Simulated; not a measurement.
Calculated with an electronic-structure code (gas phase, PBE0-D4/def2-TZVP geometries, no zero-point term in ΔE). CCSD(T)/CBS is the MP2 limit (def2-TZVPP, def2-QZVPP) plus CCSD(T) − MP2 in def2-TZVPP, frozen cores. DFT in def2-TZVPP. For Ge outer-core shells are correlated without core-valence functions, which leaves a few kJ/mol of doubt a bond. Scalar relativity is left out up to krypton. Each species was taken in one conformer, which may not be the lowest.

Consider the formal exchange of groups at a B–C bond: `FC(F)(F)B(Cl)Cl` + `Cl[SiH2][GeH3]` → `ClB(Cl)[SiH2][GeH3]` + `FC(F)(F)Cl`.

```tsv
level	ΔE (kcal/mol)
r2SCAN-D4	33.1
B2PLYP	35.4
MP2/def2-TZVPP	35.2
SCS-MP2/def2-TZVPP	35.7
```

Q: What does CCSD(T)/CBS give? (Estimate.)

A: Computed: +34.6 kcal/mol. The listed levels differ from it by -1.5, 0.8, 0.6, 1.1 kcal/mol.

Largest T1 diagnostic among the species: 0.013.

In def2-TZVPP, CCSD(T) changes the Hartree–Fock value by −4.8 kcal/mol (the triples alone add −1.1 kcal/mol) and MP2 changes it by −3.7 kcal/mol. From PBE to PBE0 (25 % exact exchange), in def2-TZVPP and without D4, ΔE moves by +1.5 kcal/mol.

CCSD(T)/CBS has its own doubt, a few kJ/mol and more with outer-core shells, so smaller differences from it don't rank the levels.

Wall times of runs on species here (5 to 10 atoms): PBE0-D4/def2-TZVPP single point (4 runs), 1.3 to 4.4 s each on 2 to 4 threads, plus one NVIDIA H100 GPU for one of the runs; PBE0-D4/def2-TZVP vibrational analysis (3 runs), 26 s to 2.7 min each on 2 to 4 threads. They ran on AMD EPYC 7R13 or Arm Neoverse V1 (where recorded). Some hosts and some GPUs were shared with other jobs. The program was a development build.
